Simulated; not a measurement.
C6H18ClN3Ti, SMILES `C[N](C)[Ti]([Cl])([N](C)C)[N](C)C` at its PBE0-D4/def2-TZVP geometry, where that method's forces vanish. The species carries charge 0 and has multiplicity 1.

```xyz
29

C    -0.0133   -1.4573    2.4786
N    -0.0078   -1.4085    1.0336
C    -0.4821   -2.6218    0.4251
Ti    0.6872    0.1657    0.2833
Cl    2.7362    0.6598    1.1284
N     0.7489   -0.0828   -1.5765
C     0.0202    0.5474   -2.6437
C     1.7462   -1.0192   -2.0445
N    -0.5486    1.5377    0.6220
C    -0.1274    2.8636    0.2286
C    -1.8307    1.5215    1.2725
H     0.6237   -2.2683    2.8566
H    -1.0288   -1.6131    2.8699
H     0.3665   -0.5216    2.9027
H    -0.4545   -2.5381   -0.6617
H     0.1280   -3.4869    0.7229
H    -1.5184   -2.8369    0.7233
H    -0.7140    1.2464   -2.2419
H     0.6909    1.0977   -3.3192
H    -0.5154   -0.1958   -3.2519
H     2.2876   -1.4663   -1.2039
H     2.4899   -0.5280   -2.6864
H     1.2888   -1.8368   -2.6196
H    -0.8325    3.3121   -0.4857
H    -0.0492    3.5348    1.0946
H     0.8574    2.8350   -0.2499
H    -2.1014    0.5034    1.5540
H    -2.6171    1.9115    0.6102
H    -1.8305    2.1444    2.1787
```

(1) What forces (eV/Å) does B3LYP-D4/def2-TZVPP give on these atoms? (Best estimate.)

Results:

(1) Computed: 
```
C1  -0.009 -0.018  0.385
N2  -0.015 -0.011 -0.011
C3  -0.103 -0.258 -0.167
Ti4  0.135  0.033  0.056
Cl5  0.203  0.049  0.084
N6  -0.018  0.003 -0.011
C7  -0.183  0.158 -0.217
C8   0.260 -0.252 -0.131
N9  -0.021 -0.006  0.000
C10  0.104  0.355 -0.107
C11 -0.286 -0.037  0.148
H12 -0.033  0.035 -0.007
H13  0.051  0.004 -0.008
H14 -0.034 -0.078 -0.020
H15 -0.009 -0.024  0.069
H16 -0.033  0.026 -0.021
H17  0.042 -0.003 -0.018
H18  0.042 -0.042 -0.045
H19 -0.039 -0.018  0.019
H20  0.018  0.039  0.016
H21 -0.036  0.026 -0.075
H22 -0.029 -0.031  0.023
H23  0.031  0.035  0.022
H24  0.037 -0.010  0.035
H25 -0.004 -0.020 -0.044
H26 -0.079  0.016  0.034
H27  0.000  0.073 -0.011
H28  0.023 -0.016  0.037
H29 -0.014 -0.029 -0.034
```

B3LYP here is the variant with VWN-RPA as its local correlation; programs differ in this.

Wall-clock times of runs on this molecule (29 atoms): PBE0-D4/def2-TZVPP single point, 3.5 s; B3LYP-D4/def2-TZVPP single point, 6.5 s; PBE0-D4/def2-TZVP relaxation, 22 s. They ran on one NVIDIA H100 GPU, with 11 threads of AMD EPYC 7R13. The hosts were shared, and the program was a development build.
